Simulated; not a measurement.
Consider the redistribution: `C[SiH2][Al]1[CH2][SiH2]1` + `PS` → `[SH][Al]1[CH2][SiH2]1` + `C[SiH2]P`.

Gas-phase electronic energies from the program, PBE0-D4/def2-TZVP geometries. CCSD(T)/CBS adds triple-zeta CCSD(T) − MP2 to the extrapolated MP2 energy (def2 sets, frozen cores). This one scheme is used for every species. DFT in def2-TZVPP. B3LYP here is the variant with VWN-RPA as its local correlation; programs differ in this. Each species was taken in one conformer, which may not be the lowest.

```
             level  ΔE (kJ/mol)  difference from CCSD(T)/CBS
            PBE-D4       -112.5                         11.3
         r2SCAN-D4       -123.8                          0.0
          B3LYP-D4       -119.5                          4.3
            B2PLYP       -123.4                          0.4
             B3LYP       -117.4                          6.4
SCS-MP2/def2-TZVPP       -127.8                         -4.0
CCSD(T)/def2-TZVPP       -125.0                         -1.2
     HF/def2-QZVPP       -123.6                          0.2
SCS-MP2/def2-QZVPP       -127.3                         -3.5
    CCSD/CBS(def2)       -123.6                          0.2
       CCSD(T)/CBS       -123.8                            0
```

Largest T1 diagnostic among the species: 0.013.

From PBE to PBE0 (25 % exact exchange), in def2-TZVPP and without D4, ΔE moves by −4.6 kJ/mol.

CCSD(T)/CBS has its own doubt, a few kJ/mol and more with outer-core shells, so smaller differences from it don't rank the levels.

Wall times of runs on species here (5 to 14 atoms): PBE-D4/def2-TZVPP single point (4 runs), 0.95 to 4.5 s each on 2 to 4 threads; r2SCAN-D4/def2-TZVPP single point (4 runs), 2.2 to 8.5 s each on 2 to 4 threads; PBE0-D4/def2-TZVP relaxation (4 runs), 6 to 50 s each on 2 to 4 threads; PBE0-D4/def2-TZVP vibrational analysis (3 runs), 20 s to 2.2 min each on 2 threads. They ran on AMD EPYC 7B13 or Arm Neoverse V1. The hosts were shared with other jobs. The program was a development build.
